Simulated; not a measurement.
Results of a calculation; reference values are marked as such.
The barium ion Ba4+, configuration [Kr] 4d10 5s2 5p4.

Level of theory: Dirac Kohn-Sham, PBE, spin-unpolarised, spherical densities, point nucleus; open shells fill j = l - 1/2 first (a radial shooting solver on a logarithmic mesh with Libxc functionals).

Energy parts (eV):
total: -221384.10
kinetic: 236356.37
electron-nucleus: -536385.45
Hartree: 84005.45
exchange-correlation: -5360.47

Orbitals (lengths in bohr, moments of r in powers of bohr; <r^-3> diverges for s and p1/2; r(max) is where P^2 peaks):
orbital  occ.  eigenvalue (eV)   r(max)  <r^-3>      <r^4>   <1/r>
1s1/2       2        -37270.40  0.01642       -  2.074e-06   60.71
2s1/2       2        -5922.454  0.09302       -  0.0003457   14.25
2p1/2       2        -5580.890  0.07107       -  0.0002188   14.23
2p3/2       4        -5199.130  0.07614    6295  0.0002686   12.99
3s1/2       2        -1281.670   0.2665       -    0.01438   5.122
3p1/2       2        -1138.376   0.2531       -    0.01351   5.033
3p3/2       4        -1064.573   0.2642    1247    0.01579   4.724
3d3/2       4        -813.3099   0.2133   202.6    0.01237   4.585
3d5/2       6        -797.5773   0.2164   185.5    0.01299   4.506
4s1/2       2        -283.1328   0.6252       -     0.3818   2.104
4p1/2       2        -231.0163   0.6372       -     0.4559   1.999
4p3/2       4        -215.6012   0.6613   261.3     0.5303   1.899
4d3/2       4        -130.4354   0.6902   34.57     0.8641   1.675
4d5/2       6        -127.8039   0.6982   31.39     0.9070   1.651
5s1/2       2         -70.0581    1.447       -      11.01  0.8416
5p1/2       2         -55.5427    1.575       -      16.65  0.7560
5p3/2       2         -53.0602    1.634   42.20      19.11  0.7251

The highest occupied level is 5p3/2 at -53.060 eV. The density falls to 0.001 e/bohr^3 at r = 3.38 bohr. For comparison, the ionisation energy in NIST's Atomic Spectra Database is 58 eV (theoretical). In exact Kohn-Sham theory the highest level is minus the ionisation energy, but local and semilocal functionals leave it too shallow, through self-interaction and a potential that decays too fast; potentials with the right tail come closer.

Beside tabulated values, note that spin-unpolarised runs miss the spin-polarisation part of the exchange energy of open shells.

Timing: the run behind this took 0.12 s of wall time on one thread (processor not recorded).
